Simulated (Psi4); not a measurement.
Psi4 was given this input:
```
memory 2 GB

molecule mol {
0 1
C    -0.005783    0.814080    0.003881
C     1.499375    0.645713    0.011974
Cl   -0.816446   -0.780030   -0.008581
H    -0.355827    1.333082    0.895817
H    -0.345282    1.341658   -0.887099
H     1.972005    1.625798    0.019483
H     1.818341    0.096360    0.894178
H     1.828785    0.104853   -0.871640
}

set {
  basis sto-3g
  reference rhf
}

energy('scf')
print_variables()
```

Question: What does this run give for the nuclear repulsion energy, total energy, dipole moment, number of basis functions?

Answer: 
* **nuclear repulsion energy**: 103.2230 Eh
* **total energy**: -532.3058 Eh
* **dipole moment**: 2.46 D
* **number of basis functions**: 24
